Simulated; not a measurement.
Gas-phase electronic energies from the program, PBE0-D4/def2-TZVP geometries. CCSD(T)/CBS adds triple-zeta CCSD(T) − MP2 to the extrapolated MP2 energy (def2 sets, frozen cores). This one scheme is used for every species. One conformer a species, not always the lowest.

Consider the ligand exchange at the Si–N bond: `CN[SiH2]N` + CH₃OH → `CN[SiH2]OC` + NH₃.

| level | ΔE (kJ/mol) |
| --- | --- |
| MP2/def2-TZVPP | -52.0 |
| CCSD/def2-TZVPP | -50.7 |

Q: What does CCSD(T)/CBS give? (Estimate.)

A: Computed: -50.3 kJ/mol. The listed levels differ from it by -1.7, -0.4 kJ/mol.

Largest T1 diagnostic among the species: 0.011.

The D4 term adds −4.0 kJ/mol with B3LYP and −2.6 kJ/mol with PBE0; it sums over pairs of atoms, weighted by their polarisabilities, and B3LYP, whose exchange is more repulsive, gets the larger term.

B3LYP here is the variant with VWN-RPA as its local correlation; programs differ in this.

CCSD(T)/CBS has its own doubt, a few kJ/mol and more with outer-core shells, so smaller differences from it don't rank the levels.

Wall-clock times of runs on species here: PBE0-D4/def2-TZVP vibrational analysis (3 runs), 7.5 to 99 s each. They ran on 2 to 4 threads of AMD EPYC 7B13 or AMD EPYC 7R13 (where recorded). Some shared hosts; development build.
